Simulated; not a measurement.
All-electron atom: Ce45+ in [Ne] 3s2 3p1. All-electron calculation, Dirac Kohn-Sham, PBE, spin-unpolarised, spherical densities, finite nucleus; open shells fill j = l - 1/2 first; Fermi nuclear charge, rms radius 4.8771 fm. Program: a radial shooting solver on a logarithmic mesh with Libxc functionals.

Unscreened Slater integrals over Kohn-Sham orbitals (eV). Large and small components are both included. Empty in this configuration: 3p3/2.

\begin{tabular}{lr}
integral & value \\ \hline
F0(3p1/2,3p1/2) & 103.85 \\
F0(3p1/2,3s1/2) & 100.57 \\
G1(3p1/2,3s1/2) & 63.175 \\
F0(3p1/2,2p3/2) & 136.27 \\
G2(3p1/2,2p3/2) & 15.077 \\
F0(3p1/2,2p1/2) & 138.16 \\
G0(3p1/2,2p1/2) & 15.014 \\
F0(3p1/2,3p3/2) & 101.87 \\
G2(3p1/2,3p3/2) & 50.272 \\
F0(3s1/2,3s1/2) & 97.957 \\
F0(3s1/2,2p3/2) & 128.05 \\
G1(3s1/2,2p3/2) & 13.286 \\
F0(3s1/2,2p1/2) & 129.50 \\
G1(3s1/2,2p1/2) & 13.509 \\
F0(3s1/2,3p3/2) & 98.856 \\
G1(3s1/2,3p3/2) & 63.671 \\
F0(2p3/2,2p3/2) & 268.13 \\
F2(2p3/2,2p3/2) & 127.95 \\
F0(2p3/2,2p1/2) & 276.96 \\
G2(2p3/2,2p1/2) & 126.41 \\
F0(2p3/2,3p3/2) & 132.10 \\
F2(2p3/2,3p3/2) & 34.684 \\
G0(2p3/2,3p3/2) & 13.831 \\
G2(2p3/2,3p3/2) & 15.281 \\
F0(2p1/2,2p1/2) & 287.02 \\
F0(2p1/2,3p3/2) & 133.82 \\
G2(2p1/2,3p3/2) & 14.994 \\
F0(3p3/2,3p3/2) & 100.05 \\
F2(3p3/2,3p3/2) & 50.015 \\
\end{tabular}

Cost: the run behind this took 0.05 s (wall time) on one thread of Arm Neoverse V2. The host was shared with other jobs.
